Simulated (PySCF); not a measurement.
Identify the unknown among the candidates.

All candidates are C7H7FS.

* 1H NMR: chemical shifts (computed TMS as zero) by class: 7.36 (1 H), 7.31 (1 H), 7.30 (1 H), 7.02 (1 H), 2.38 (3 H) ppm [GIAO PBE0/pcSseg-1]
* UV, strongest line: among the 8 lowest singlet transitions: S7 at 6.68 eV (186 nm, f = 0.371) [TDDFT CAM-B3LYP/def2-SVPD]
* Dipole: 2.82 D [CAM-B3LYP/def2-SVPD]
* 13C NMR: chemical shifts (computed TMS as zero) by class: 167.7 (1 C), 136.2 (1 C), 129.5 (1 C), 129.4 (1 C), 127.3 (1 C), 121.0 (1 C), 17.5 (1 C) ppm [GIAO PBE0/pcSseg-1]
* UV, first state: lowest singlet excitation: 5.00 eV (248 nm, f = 0.049) [TDDFT CAM-B3LYP/def2-SVPD]
* NMR, other nuclei: isotropic shieldings of nuclei other than C and H, by class: 290 (1 F), 511 (1 S) ppm [GIAO PBE0/pcSseg-1]
* Rotational structure: rotational constants A, B, C: 2.337, 1.162, 0.780 GHz [GFN2-xTB]
* Triplet: lowest triplet excitation (Tamm–Dancoff): 3.85 eV [TDA CAM-B3LYP/def2-SVPD]
* Polarisability: 102.5 au [CAM-B3LYP/def2-SVPD]

Gas-phase values; electronic properties from PySCF, density fitting. Levels stand in brackets. One conformer (not necessarily the lowest) at the GFN2-xTB geometry, without solvent, vibrations or thermal averaging. NMR values are class means; diastereotopic atoms form classes of their own.

Question: Which candidate is it?
A. `C#C[C@@](F)(C=S)C1CC1`
B. `CSc1ccccc1F`
C. `C#C[C@@H]1C=CSC[C@H]1F`

Answer: B. It is `CSc1ccccc1F`. Numbering: `[CH3:1][S:2][c:3]1[cH:4][cH:5][cH:6][cH:7][c:8]1[F:9]`. Its formula, C7H7FS, gives 4 degrees of unsaturation: 1 ring and 3 π bonds in the structure found (Kekulé form). 7 carbons fall into 7 classes; from least to most shielded: aromatic C–F carbon [C8] (167.7 ppm), substituted aromatic carbon [C3] (136.2 ppm), aromatic CH carbon [C5] (129.5 ppm), aromatic CH carbon [C6] (129.4 ppm), aromatic CH carbon [C4] (127.3 ppm), aromatic CH carbon [C7] (121.0 ppm), S-methyl carbon [C1] (17.5 ppm). Hydrogen classes from least to most shielded: 1 H on an aromatic CH carbon, C5 (7.36 ppm), 1 H on an aromatic CH carbon, C7 (7.31 ppm), 1 H on an aromatic CH carbon, C6 (7.30 ppm), 1 H on an aromatic CH carbon, C4 (7.02 ppm), 3 H on an S-methyl carbon, C1 (2.38 ppm). The other shieldings belong to: 290 ppm, aryl fluorine [F9]; 511 ppm, sulfide sulfur [S2]. By its constants the optimised geometry is an asymmetric top.

The others, at the same levels:
- `C#C[C@@](F)(C=S)C1CC1` fails: its computed lowest singlet excitation is 2.35 eV (527 nm, f = 0.000) (against 5.00 eV), lowest triplet excitation (Tamm–Dancoff) is 1.85 eV (against 3.85 eV) and strongest line among the 8 lowest singlet transitions is S3 at 5.89 eV (210 nm, f = 0.230) (against S7 at 6.68 eV).
- `C#C[C@@H]1C=CSC[C@H]1F` fails: its computed 13C shifts are 130.0 (1 C), 126.2 (1 C), 95.1 (1 C), 88.6 (1 C), 76.5 (1 C), 37.2 (1 C), 35.6 (1 C) ppm and 1H shifts are 6.03 (1 H), 5.64 (1 H), 4.96 (1 H), 3.50 (1 H), 3.04 (1 H), 2.98 (1 H), 1.54 (1 H) ppm.

Each candidate is one conformer, not necessarily the lowest. The conformers computed, where there is a choice (atom-mapped SMILES and torsion angles):
- `[CH3:1][S:2][c:3]1[cH:4][cH:5][cH:6][cH:7][c:8]1[F:9]`: C1–S2–C3–C4 -1°
- `[CH:1]#[C:2][C@@:3]([F:4])([CH:5]=[S:6])[CH:7]1[CH2:8][CH2:9]1`: C2–C3–C5–S6 -129°, C2–C3–C7–C8 38°

The conformers of `C#C[C@@H]1C=CSC[C@H]1F` aren't listed.

Wall time of the runs with 16 atoms in the input: PBE0/pcSseg-1 NMR shielding (2 runs), 32 to 42 s each; TDDFT CAM-B3LYP/def2-SVPD (2 runs), 42 s to 4.1 min each. They ran on one thread of Arm Neoverse V1 or Intel Xeon at 2.5 GHz (where recorded). This isn't a like-for-like benchmark. Some hosts were shared with other jobs, which can slow a run.
